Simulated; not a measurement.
Reaction (ligand exchange at the Sn–C bond): `FC[CH2][SnH3]` + HBr → `[Br][SnH3]` + `CCF`

Program: an electronic-structure code. Geometries: PBE0-D4/def2-TZVP. ΔE: electronic, gas phase. CCSD(T)/CBS is the MP2 limit (def2-TZVPP, def2-QZVPP) plus CCSD(T) − MP2 in def2-TZVPP, frozen cores. DFT in def2-TZVPP. def2 core potentials past Kr. For Br, Sn outer-core shells are correlated without core-valence functions, which leaves a few kJ/mol of doubt a bond. Scalar relativity is left out up to krypton. One conformer a species, not always the lowest.

CCSD(T)/CBS gives -126.1 kJ/mol.

Problem. Another level gave -132.3 kJ/mol. Which?
A. PBE-D4/def2-TZVPP
B. LDA (SPW92)/def2-TZVPP
C. BLYP/def2-TZVPP
D. BHLYP/def2-TZVPP

Solution. C. BLYP -132.3, BHLYP -143.1, LDA (SPW92) -115.8, PBE-D4 -123.6 kJ/mol.

Largest T1 diagnostic among the species: 0.012.

From PBE to PBE0 (25 % exact exchange), in def2-TZVPP and without D4, ΔE moves by −5.7 kJ/mol. The D4 term adds +4.9 kJ/mol with B3LYP and +2.8 kJ/mol with PBE0; it sums over pairs of atoms, weighted by their polarisabilities, and B3LYP, whose exchange is more repulsive, gets the larger term.

B3LYP here is the variant with VWN-RPA as its local correlation; programs differ in this.

CCSD(T)/CBS has its own doubt, a few kJ/mol and more with outer-core shells, so smaller differences from it don't rank the levels.

Wall-clock times of runs on species here (2 to 11 atoms): PBE-D4/def2-TZVPP single point (4 runs), 0.55 to 1.9 s each; PBE0-D4/def2-TZVP vibrational analysis (4 runs), 3.5 to 63 s each. They ran on 2 to 4 threads of AMD EPYC 7R13 or AMD EPYC 9R45 (where recorded). Some hosts were shared with other jobs. The program was a development build.
